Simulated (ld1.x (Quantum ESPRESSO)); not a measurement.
# Am: ultrasoft pseudisation with PW91, non-relativistic reference atom.

- Element: Am
- Generator: ld1.x (Quantum ESPRESSO) 7.5
- Type: ultrasoft
- Functional: PW91
- Relativity: non-relativistic
- Frozen core: [Xe] 4f14 5d10
- Valence charge: 17
- Reference configuration: 5f7 6s2 6p6 6d0 7s2 7p0
- Partial waves: 6s (bound): rcut 2.10, rcutus 2.35 bohr; 7s (bound): rcut 2.10, rcutus 2.35 bohr; 6p (bound): rcut 3.30, rcutus 3.60 bohr; 7p (bound, empty): rcut 3.30, rcutus 3.60 bohr; 6d (bound, empty): rcut 2.10, rcutus 2.70 bohr; 6d channel at 3.6 Ry: rcut 2.10, rcutus 2.70 bohr; 5f (bound): rcut 1.30, rcutus 1.45 bohr; 5f channel at 3.55 Ry: rcut 1.30, rcutus 1.45 bohr
- Local potential: all-electron potential smoothed inside 3.55 bohr (lloc = -1)
- Core correction: none
- Augmentation charge: PSQ, radius 1.05 bohr

All-electron outer shells of the reference configuration (PW91, non-relativistic, ld1.x):

```tsv
shell	level (eV)	outermost node (bohr)	outermost maximum (bohr)
5p	-209.87	0.41	0.70
5d	-115.94	0.41	0.75
6s	-35.86	0.84	1.47
6p	-21.45	0.88	1.62
5f	-9.32	0.40	0.91
7s	-3.27	1.96	4.14
6d	-2.67	1.00	2.27
7p	-1.37	2.27	5.25
```

Calculated quality:

* Cutoffs needed: 90 Ry and 140 Ry (the cutoffs (Ry, on a coarse ladder) from which the occupation-weighted sum of valence levels, in a spherical-Bessel basis at the reference potential, stays within 10 and 1 mRy of its value at 400 Ry)
* Ghost test: no extra level below or beside the all-electron valence levels (s, p, d, f tested) (spherical-Bessel basis up to 400 Ry, 20 bohr box)
* Configuration tests: test run stopped at test 3 of 7 (negative rho)
* Lowest eigenvalue of the overlap operator: 0.04 (p channel)
* Density cutoff estimated by the generator: 496 Ry

Generation and tests took about 4.4 s on one core of a shared server CPU.
